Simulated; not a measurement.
Gas-phase electronic energies from the program, PBE0-D4/def2-TZVP geometries. CCSD(T)/CBS adds triple-zeta CCSD(T) − MP2 to the extrapolated MP2 energy (def2 sets, frozen cores). This one scheme is used for every species. DFT in def2-TZVPP. HSE06 is defined as in plane-wave codes. For Se outer-core shells are correlated without core-valence functions, which leaves a few kJ/mol of doubt a bond. Scalar relativity is left out up to krypton. One conformer a species, not always the lowest.

Consider the formal exchange of groups at the Si–N bond: `N[SiH](F)[SeH]` + CH₄ → `C[SiH](F)[SeH]` + NH₃.

`N[SiH](F)[SeH]`:

Z-matrix (Å, degrees):
```
Si
F 1 1.597
Se 1 2.261 2 113.9
N 1 1.695 2 105.7 3 119.9
H 1 1.481 2 105.0 3 -114.3
H 3 1.469 1 92.3 2 71.4
H 4 1.005 1 121.5 2 -160.7
H 4 1.007 1 121.9 2 42.1
```

CH₄:

Cartesian coordinates in Å:
```
C 0.000 0.000 0.000
H 0.695 0.720 -0.431
H 0.087 -0.949 -0.528
H -1.018 0.376 -0.095
H 0.236 -0.147 1.053
```

`C[SiH](F)[SeH]`:

```xyz
9

C     0.069    0.864   -0.789
Si   -0.602   -0.516    0.248
F    -0.671   -1.825   -0.672
Se    0.644   -0.898    2.103
H     0.082    1.796   -0.220
H     1.089    0.645   -1.114
H    -0.551    1.004   -1.678
H    -1.970   -0.265    0.758
H     1.910   -0.806    1.363
```

NH₃:

```xyz
4

N     0.010   -0.280   -0.027
H    -0.631    0.004    0.703
H     0.916    0.107    0.206
H    -0.295    0.169   -0.882
```

Question: Is it downhill or uphill in electronic energy at CCSD(T)/CBS, and by how much? (Estimate.)

Answer: the program gave: Uphill: ΔE = +61.9 kJ/mol.

Question: What do these levels give: revPBE-D4, r2SCANh-D4, HSE06-D4, PBE-QIDH, revPBE, CCSD/def2-TZVPP? (An estimate is asked.)

Answer: Computed: revPBE-D4 56.8, r2SCANh-D4 63.8, HSE06-D4 59.1, PBE-QIDH 62.7, revPBE 55.2, CCSD/def2-TZVPP 63.2 kJ/mol.

Question: What do rigid-rotor, harmonic-oscillator terms from PBE0-D4/def2-TZVP frequencies (298.15 K, 1 bar) make of the CCSD(T)/CBS value? (Best estimate.)

Answer: The calculation gave: ΔZPE = +0.9 kJ/mol, ΔH = +62.9 kJ/mol, ΔS = 9 J/(mol·K), ΔG = +60.2 kJ/mol.

Largest T1 diagnostic among the species: 0.010.

Leaving LDA and LC-ωPBE aside and taking each functional with its dispersion term where it has one, the values, not all of them listed here, spread over 11.9 kJ/mol, from PBE-D4 to BHLYP-D4. LDA lies +4.6 kJ/mol from PBE without D4. From BLYP to BHLYP (50 % exact exchange), in def2-TZVPP and without D4, ΔE moves by +6.1 kJ/mol. In def2-TZVPP, CCSD(T) changes the Hartree–Fock value by −10.5 kJ/mol (the triples alone add −1.2 kJ/mol) and MP2 changes it by −8.6 kJ/mol.

Wall times of runs on species here (4 to 9 atoms): revPBE-D4/def2-TZVPP single point (4 runs), 0.25 to 1.9 s each; PBE-D4/def2-TZVPP single point (4 runs), 0.3 to 2.2 s each; PBE0-D4/def2-TZVPP single point (4 runs), 0.25 to 3.8 s each; r2SCANh-D4/def2-TZVPP single point (4 runs), 0.7 to 4.8 s each; PBE0-D4/def2-TZVP relaxation (4 runs), 0.85 to 31 s each; PBE0-D4/def2-TZVP vibrational analysis (4 runs), 1.7 s to 1.9 min each. They ran on 2 to 4 threads of AMD EPYC 7R13 or Arm Neoverse V2 (where recorded). Some hosts were shared, so the times are rough. The program was a development build.
